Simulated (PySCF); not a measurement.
Ga2(mu-Cl)2(H)4 (Cl₂Ga₂H₄), SMILES [Cl][GaH2].[Cl][GaH2] (of the two monomers; the molecule is their bridged dimer), neutral, multiplicity 1.

The structure is a stationary point at B3LYP-D3(BJ)/def2-SVP. The isomer is the one that the SMILES or the coordinates give; other isomers of the formula were not compared.

Calculation: PySCF with B3LYP-D3(BJ)/def2-SVP.

Frequencies are harmonic and unscaled.

**Question.** Give all harmonic wavenumbers and intensities. (The exact figures need the calculation; the answer reports its results.)

**Answer.** 
| mode | ν (cm⁻¹) | IR (km/mol) | moving atoms (share of kinetic energy) |
|---|---|---|---|
| 1 | 18 | 0.6 | Cl 62 %, Ga 28 %, H 10 % |
| 2 | 134 | 0.0 | Ga 74 %, Cl 23 % |
| 3 | 179 | 0.0 | Cl 64 %, Ga 35 % |
| 4 | 268 | 138.2 | Cl 66 %, Ga 34 % |
| 5 | 275 | 41.9 | Cl 67 %, Ga 32 % |
| 6 | 289 | 0.0 | Cl 76 %, Ga 24 % |
| 7 | 442 | 0.0 | H 96 % |
| 8 | 443 | 0.0 | H 100 % |
| 9 | 452 | 0.0 | H 95 % |
| 10 | 473 | 50.8 | H 91 % |
| 11 | 642 | 0.0 | H 95 % |
| 12 | 694 | 249.7 | H 97 % |
| 13 | 705 | 376.8 | H 98 % |
| 14 | 720 | 0.0 | H 98 % |
| 15 | 2007 | 133.0 | H 100 % |
| 16 | 2010 | 0.0 | H 100 % |
| 17 | 2028 | 0.0 | H 98 % |
| 18 | 2030 | 344.9 | H 98 % |
